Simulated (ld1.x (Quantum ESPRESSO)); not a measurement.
# PBEsol TM dataset for Tb (Z = 65), scalar-relativistic all-electron reference.

terbium, norm-conserving Troullier–Martins (Kleinman–Bylander form), made with ld1.x (Quantum ESPRESSO) 7.5 (PBEsol, scalar-relativistic). Core [Xe], reference 4f9 5d1 6s1 6p0. Waves: 6s (bound): rc 3.80 bohr; 6p (bound, empty): rc 3.70 bohr; 4f (bound): rc 1.05 bohr; 5d (bound): rc 2.85 bohr. Local part: the d channel. Core correction: none.

All-electron outer shells of the reference configuration (PBEsol, scalar-relativistic, ld1.x):

```
shell  level (eV)  outermost node (bohr)  outermost maximum (bohr)
   5s      -46.63                   0.64                      1.18
   5p      -24.03                   0.69                      1.35
   6s       -3.47                   1.61                      3.58
   4f       -2.27                      –                      0.56
   6p       -1.10                   1.97                      5.08
   5d       -0.94                   0.78                      2.20
```

Calculated quality:

```json
{
  "Cutoffs needed": "over 300 Ry and over 300 Ry (the cutoffs (Ry, on a coarse ladder) from which the occupation-weighted sum of valence levels, in a spherical-Bessel basis at the reference potential, stays within 10 and 1 mRy of its value at 400 Ry)",
  "Ghost test": "ghost states, extra bound levels that the all-electron valence spectrum of the same l lacks: s at -21.7 eV, p at -1.45 eV; a true bound ghost makes a file unfit for plane-wave use (spherical-Bessel basis up to 400 Ry, 20 bohr box)",
  "Configuration tests": "3 of 7 tests not solved or not reliable; not counted: 4f10 5d0 6s0 6p0 (solver errors, printed error -1236 eV); 4f9 5d0 6s1 6p1 (an occupied level unbound or not found, printed error -1.7 eV); 4f9 5d0 6s0 6p1 (solver errors, printed error -1.7 eV)"
}
```

Generation and tests took about 3.7 s on one core of a shared server CPU.
